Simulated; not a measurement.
Values are calculated unless marked as measured or tabulated.
Au V, configuration [Kr] 4d10 4f14 5s2 5p5 5d7 6p1 (not the ground configuration). Level of theory: Dirac Kohn-Sham, PBE, spin-unpolarised, spherical densities, point nucleus; open shells are shared between the two j in proportion to 2j + 1 (a radial shooting solver on a logarithmic mesh with Libxc functionals).

Unscreened Slater integrals over Kohn-Sham orbitals (cm^-1). Large and small components are both included. Empty in this configuration: 6s1/2.

F0(6p3/2,6p3/2): 77264
F2(6p3/2,6p3/2): 42625
F0(6p3/2,6p1/2): 79917
G2(6p3/2,6p1/2): 43019
F0(6p3/2,5d5/2): 92856
F2(6p3/2,5d5/2): 33058
G1(6p3/2,5d5/2): 12646
G3(6p3/2,5d5/2): 11343
F0(6p3/2,5d3/2): 93249
F2(6p3/2,5d3/2): 32328
G1(6p3/2,5d3/2): 11574
G3(6p3/2,5d3/2): 10624
F0(6p3/2,6s1/2): 83856
G1(6p3/2,6s1/2): 51662
F0(6p1/2,6p1/2): 83029
F0(6p1/2,5d5/2): 98609
G3(6p1/2,5d5/2): 14968
F0(6p1/2,5d3/2): 99070
G1(6p1/2,5d3/2): 16475
F0(6p1/2,6s1/2): 87720
G1(6p1/2,6s1/2): 59473
F0(5d5/2,5d5/2): 145870
F2(5d5/2,5d5/2): 77231
F4(5d5/2,5d5/2): 51844
F0(5d5/2,5d3/2): 147770
F2(5d5/2,5d3/2): 78165
G2(5d5/2,5d3/2): 78061
G4(5d5/2,5d3/2): 52412
F0(5d5/2,6s1/2): 108540
G2(5d5/2,6s1/2): 24912
F0(5d3/2,5d3/2): 149760
F2(5d3/2,5d3/2): 79253
F0(5d3/2,6s1/2): 109160
G2(5d3/2,6s1/2): 23206
F0(6s1/2,6s1/2): 93703

Timing: the run behind this took 0.26 s of wall time on one thread of Arm Neoverse N1. The host was shared with other jobs.
